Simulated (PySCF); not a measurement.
Isomers of C8H8O, mass 120.058 u with the commonest isotopes. The calculation used PBE0-D3(BJ)/def2-SVP geometry optimisation, gas phase (PySCF 2.14.0). One conformer each, none proved a minimum here; rigid rotors.

Question: Order these by out-of-plane moment Σ m c² = (Ia + Ib − Ic)/2, smallest first.
A. `[OH:1][c:2]1[cH:3][cH:4][cH:5][c:6]2[c:7]1[CH2:8][CH2:9]2` with H–O1–C2–C3 0°
B. `[O:1]=[CH:2][CH2:3][c:4]1[cH:5][cH:6][cH:7][cH:8][cH:9]1` with O1–C2–C3–C4 -125°, C2–C3–C4–C5 -99°
C. `CC1=CC=CC=CC1=O`

Answer: C (1.62 u·Å²), A (3.22 u·Å²), B (24.72 u·Å²).

Question: Order these by rotational constant B, smallest first.
A. `[O:1]=[CH:2][CH2:3][c:4]1[cH:5][cH:6][cH:7][cH:8][cH:9]1` with O1–C2–C3–C4 -125°, C2–C3–C4–C5 -99°
B. `CC1=CC=CC=CC1=O`
C. `[OH:1][c:2]1[cH:3][cH:4][cH:5][c:6]2[c:7]1[CH2:8][CH2:9]2` with H–O1–C2–C3 0°

Answer: A (980.6 MHz), B (1617 MHz), C (1894 MHz).

Question: Order these by radius of gyration √(Σ m r²/M), largest first.
A. `[OH:1][c:2]1[cH:3][cH:4][cH:5][c:6]2[c:7]1[CH2:8][CH2:9]2` with H–O1–C2–C3 0°
B. `[O:1]=[CH:2][CH2:3][c:4]1[cH:5][cH:6][cH:7][cH:8][cH:9]1` with O1–C2–C3–C4 -125°, C2–C3–C4–C5 -99°
C. `c1(cccccc1C)=O`

Answer: B (2.262 Å), C (2.043 Å), A (1.979 Å).

```json
{"SMILES": "Oc1cccc2c1CC2", "point group": "Cs", "Ia (u·Å²)": "206.48", "Ib (u·Å²)": "266.90", "Ic (u·Å²)": "466.94", "κ": "0.19", "μa (D)": "0.86", "μb (D)": "0.25", "μc (D)": "0.01"}
{"SMILES": "O=CCc1ccccc1", "point group": "C1", "Ia (u·Å²)": "123.49", "Ib (u·Å²)": "515.37", "Ic (u·Å²)": "589.41", "κ": "-0.92", "μa (D)": "2.24", "μb (D)": "1.31", "μc (D)": "0.35"}
{"SMILES": "Cc1cccccc1=O", "point group": "near Cs", "Ia (u·Å²)": "190.22", "Ib (u·Å²)": "312.63", "Ic (u·Å²)": "499.62", "κ": "-0.26", "μa (D)": "3.04", "μb (D)": "2.13", "μc (D)": "0.09"}
```

Time and hardware: 3 timed runs behind this (PBE0-D3(BJ)/def2-SVP geometry optimisation; inputs of 17 atoms) took 62 s to 2.5 min of wall time each, on one thread of Arm Neoverse N1 (where recorded). Some hosts were shared with other jobs, which can slow a run.
